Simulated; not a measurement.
Species: P2+. Configuration: [Ne] 3s2 3p1 (the NIST ground configuration).

All-electron calculation, scalar-relativistic Kohn-Sham, LDA (Slater exchange, Perdew-Wang correlation), spin-unpolarised, spherical densities, point nucleus. Program: a radial shooting solver on a logarithmic mesh with Libxc functionals.

Energy parts (eV):
part                      energy
total                  -9244.270
kinetic                 9266.264
electron-nucleus      -21788.130
Hartree                 3855.294
exchange-correlation    -577.698

Orbitals (lengths in bohr, moments of r in powers of bohr; r(90%) holds 90 % of the orbital's charge):
orbital	occ.	eigenvalue (eV)	r(90%)	<r>	<1/r>	<r^2>
1s	2	-2100.286	0.186	0.1039	14.60	0.01453
2s	2	-196.6734	0.819	0.5213	2.815	0.3241
2p	6	-148.1115	0.812	0.4850	2.712	0.2954
3s	2	-34.0123	2.60	1.741	0.7902	3.479
3p	1	-24.3906	2.99	1.965	0.6870	4.486

The highest occupied level is 3p at -24.391 eV. Summed over all electrons, <r^2> = 13.89 bohr^2, which gives a Langevin (diamagnetic) susceptibility term of -11 x 10^-6 cm^3/mol.

Cost: the run behind this took 0.08 s of wall time on one thread (processor not recorded).
